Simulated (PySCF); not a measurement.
Computed with PBE-D3(BJ)/def2-TZVP // PBE0-D3(BJ)/def2-SVP (PySCF). All species are isolated molecules in the gas phase. One relaxed conformer stands for a flexible species; it need not be the lowest. Excitations are Tamm–Dancoff values on a coarser integration grid. The basis has no diffuse functions, so Rydberg states are missing or too high.

Reference species (SMILES): `C[N](C)[Ga]([N](C)C)[N](C)C` (neutral, multiplicity 1).

The S1 excitation (TDA) comes out as 4.10 eV and the T1 excitation (TDA) is 3.89 eV.

Changed species: `[I][Ga]([I])[I]` (3 of 3 N(CH3)2 replaced by I; the reference has 0 of 3 N(CH3)2 replaced by I).

Q: What does the change do to the S1 excitation (TDA) and T1 excitation (TDA)?

A: the S1 excitation (TDA) falls by 0.62 eV, to 3.48 eV; the T1 excitation (TDA) decreases by 0.69 eV, to 3.20 eV.
